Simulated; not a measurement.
`[ZnH][Br]` + `N[Si@H](Cl)O[Si@@H](N)O` → `[Cl][Zn][Br]` + `N[SiH2]O[SiH](N)O`  (redistribution)

Computed with an electronic-structure code on PBE0-D4/def2-TZVP structures; ΔE is electronic, products minus reactants. CCSD(T)/CBS adds triple-zeta CCSD(T) − MP2 to the extrapolated MP2 energy (def2 sets, frozen cores). For Br outer-core shells are correlated without core-valence functions, which leaves a few kJ/mol of doubt a bond. Scalar relativity is left out up to krypton. One conformer a species, not always the lowest.

```json
{"species": "`[ZnH][Br]`", "MP2/def2-TZVPP energy (Eh)": "-4351.63700"}
{"species": "`N[Si@H](Cl)O[Si@@H](N)O`", "MP2/def2-TZVPP energy (Eh)": "-1301.85317"}
{"species": "`[Cl][Zn][Br]`", "MP2/def2-TZVPP energy (Eh)": "-4810.81414"}
{"species": "`N[SiH2]O[SiH](N)O`", "MP2/def2-TZVPP energy (Eh)": "-842.67845"}
```

(1) Work out ΔE.

Largest T1 diagnostic among the species: 0.012.

Answers

(1) ΔE = (-4810.81414) + (-842.67845) − (-4351.63700) − (-1301.85317) = -0.00242 Eh = -1.5 kcal/mol. CCSD(T)/CBS gives -3.7 kcal/mol.

From PBE to PBE0 (25 % exact exchange), in def2-TZVPP and without D4, ΔE moves by −0.9 kcal/mol. The D4 term adds +0.8 kcal/mol with B3LYP and +0.5 kcal/mol with PBE0; it sums over pairs of atoms, weighted by their polarisabilities, and B3LYP, whose exchange is more repulsive, gets the larger term. In def2-TZVPP, CCSD(T) changes the Hartree–Fock value by +2.6 kcal/mol (the triples alone add +0.3 kcal/mol) and MP2 by +3.3 kcal/mol.

B3LYP here is the variant with VWN-RPA as its local correlation; programs differ in this.

Wall-clock times of runs on species here (3 to 14 atoms): PBE0-D4/def2-TZVPP single point (4 runs), 1.6 to 5 s each on 2 to 4 threads, plus one NVIDIA H100 GPU for 2 of the runs; PBE0-D4/def2-TZVP vibrational analysis, 23 s on 4 threads. They ran on AMD EPYC 7R13 or Arm Neoverse V2 (where recorded). Some hosts and some GPUs were shared, so the times are rough. The program was a development build.
